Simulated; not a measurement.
Isolated molecules relaxed with PBE0-D4/def2-TZVP; ΔE leaves out vibrations. CCSD(T)/CBS adds triple-zeta CCSD(T) − MP2 to the extrapolated MP2 energy (def2 sets, frozen cores). Functionals use def2-TZVPP. HSE06 is defined as in plane-wave codes. Elements past krypton have def2 core potentials. For Se, Sn outer-core shells are correlated without core-valence functions, which leaves a few kJ/mol of doubt a bond. Scalar relativity is left out up to krypton. Each species was taken in one conformer, which may not be the lowest.

`B[SiH](C)CF` + `[Cl][SnH2][SeH]` → `C[Se][SnH2][Cl]` + `B[SiH2]CF`  (substitution at a C–Si bond)

`B[SiH](C)CF`:

Z-matrix (Å, degrees):
```
Si
C 1 1.873
C 1 1.901 2 109.7
B 1 2.010 2 115.2 3 -126.1
H 1 1.501 2 110.1 3 115.8
H 2 1.093 1 110.3 3 59.9
H 2 1.092 1 110.9 3 179.5
H 2 1.092 1 111.3 3 -59.9
F 3 1.398 1 109.4 2 -64.9
H 3 1.095 1 111.6 2 175.8
H 3 1.095 1 112.2 2 54.5
H 4 1.197 1 122.3 2 -25.5
H 4 1.197 1 120.7 2 157.7
```

`[Cl][SnH2][SeH]`:

Cartesian coordinates in Å:
```
Cl -0.476 -1.584 1.747
Sn 0.199 0.271 0.501
Se -1.096 0.350 -1.651
H -0.216 1.642 1.414
H 1.860 0.040 0.221
H -0.271 -0.718 -2.232
```

`C[Se][SnH2][Cl]`:

```xyz
9

C     1.055    1.058    0.795
Se    0.873   -0.882    1.005
Sn   -0.844   -1.188   -0.788
Cl   -2.686    0.143   -0.222
H     1.754    1.377    1.566
H     0.093    1.542    0.950
H     1.459    1.302   -0.186
H    -0.329   -0.552   -2.283
H    -1.374   -2.801   -0.836
```

`B[SiH2]CF`:

Cartesian coordinates in Å:
```
B 0.647 0.494 -1.680
Si 0.654 0.024 0.275
C -1.080 -0.372 0.938
F -1.044 -0.696 2.290
H 1.676 0.775 -2.219
H -0.343 0.507 -2.351
H 1.224 1.162 1.052
H 1.537 -1.160 0.486
H -1.752 0.484 0.811
H -1.520 -1.218 0.398
```

Q: Is it downhill or uphill in electronic energy at CCSD(T)/CBS, and by how much? (An estimate is asked.)

A: The calculation gave: Uphill: ΔE = +11.4 kcal/mol.

Q: What do these levels give: PBE0-D4, B2PLYP, r2SCAN, HSE06, BHLYP, HF/def2-SVP? (An estimate is asked.)

A: the program gave: PBE0-D4 11.7, B2PLYP 11.3, r2SCAN 12.2, HSE06 11.8, BHLYP 12.0, HF/def2-SVP 12.7 kcal/mol.

Largest T1 diagnostic among the species: 0.012.

From BLYP to BHLYP (50 % exact exchange), in def2-TZVPP and without D4, ΔE moves by +1.2 kcal/mol. Leaving LDA and LC-ωPBE aside and taking each functional with its dispersion term where it has one, the values, not all of them listed here, spread over 2.1 kcal/mol, from BLYP-D4 to B97M-V. LDA lies +1.2 kcal/mol from PBE without D4. At CCSD(T), def2-SVP lies +1.3 kcal/mol from the extrapolated value and def2-TZVPP −0.1 kcal/mol.

Wall times of runs on species here (6 to 13 atoms): BLYP-D4/def2-TZVPP single point (4 runs), 2 to 2.7 s each; LC-wPBE/def2-TZVPP single point (2 runs), 2.9 to 3.4 s each; CCSD(T)/def2-SVP single point (4 runs), 3.4 to 11 s each; B97M-V/def2-TZVPP single point (4 runs), 6.5 to 12 s each; PBE0-D4/def2-TZVP vibrational analysis (4 runs), 1.7 to 3.7 min each; CCSD(T)/def2-TZVPP single point (4 runs), 73 s to 4.7 min each. They ran on 2 to 4 threads of Arm Neoverse V1 or Arm Neoverse V2 (where recorded). Some hosts were shared with other jobs. The program was a development build.
